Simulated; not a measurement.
Values are calculated unless marked as measured or tabulated.
Q: Es75+, configuration [Ar] 3d6. Level of theory: Dirac Kohn-Sham, LB94 model potential, spin-unpolarised, spherical densities, finite nucleus; open shells fill j = l - 1/2 first; Fermi nuclear charge, rms radius 5.85 fm (estimated from 0.836 A^(1/3) + 0.57 fm) (a radial shooting solver on a logarithmic mesh with Libxc functionals). Some entries of the table are withheld. Estimate them.

orbital,occ.,eigenvalue (eV),<1/r> (bohr^-1)
1s1/2,2,-144955.3,(1)
2s1/2,2,(2),(3)
2p1/2,2,-31762.48,36.48
2p3/2,4,-26125.07,24.99
3s1/2,2,-12239.44,13.59
3p1/2,2,-11901.64,13.54
3p3/2,4,-10471.75,10.44
3d3/2,4,-9980.802,10.32
3d5/2,2,-9692.100,9.748

A: 
(1) 1s1/2 <1/r> (bohr^-1): 140.7
(2) 2s1/2 eigenvalue (eV): -32550.16
(3) 2s1/2 <1/r> (bohr^-1): 36.40

Timing: the run behind this took 0.09 s of wall time on one thread (processor not recorded).
